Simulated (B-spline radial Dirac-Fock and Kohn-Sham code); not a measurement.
## What relativity does to the binding energies of Fm⁵⁺

System: the Fm⁵⁺ ion, configuration [Rn] 5f9.

Both columns are ΔSCF binding energies of the configuration average from a radial finite-basis atomic code: non-relativistic Hartree-Fock with a point nucleus, and Dirac-Fock with a finite nucleus and the Coulomb interaction alone, averaged over the two j levels with weights 2j+1.

```
shell  Hartree-Fock (eV)  Dirac-Fock (eV)  shift (eV)  shift (%)
   1s           120180.1         142987.5   +22807.47     +18.98
   2s            21406.2          27807.0    +6400.78     +29.90
   2p            20743.9          22969.6    +2225.72     +10.73
   3s             5655.2           7325.3    +1670.14     +29.53
   3p             5326.3           5971.7     +645.39     +12.12
   3d             4718.1           4686.6      -31.44      -0.67
   4s             1574.5           2045.5     +471.03     +29.92
   4p             1416.9           1592.7     +175.83     +12.41
   4d             1123.9           1111.5      -12.36      -1.10
   4f              713.6            659.2      -54.34      -7.62
   5s              414.0            536.8     +122.80     +29.66
   5p              347.5            387.7      +40.27     +11.59
   5d              228.1            220.4       -7.63      -3.35
   5f              87.65            75.70      -11.95     -13.63
   6s              107.7            133.2      +25.47     +23.65
   6p              84.58            91.04       +6.46      +7.64
```

Relativity binds 1s, 2s, 2p, 3s, 3p, 4s, 4p, 5s, 5p, 6s, 6p more strongly, among those listed most of all 4s in relative terms, and 3d, 4d, 4f, 5d, 5f more weakly, because the contracted s and p shells screen the nucleus better.

Values without a named source are computed, but for edge energies of neutral atoms, which are taken from tables.
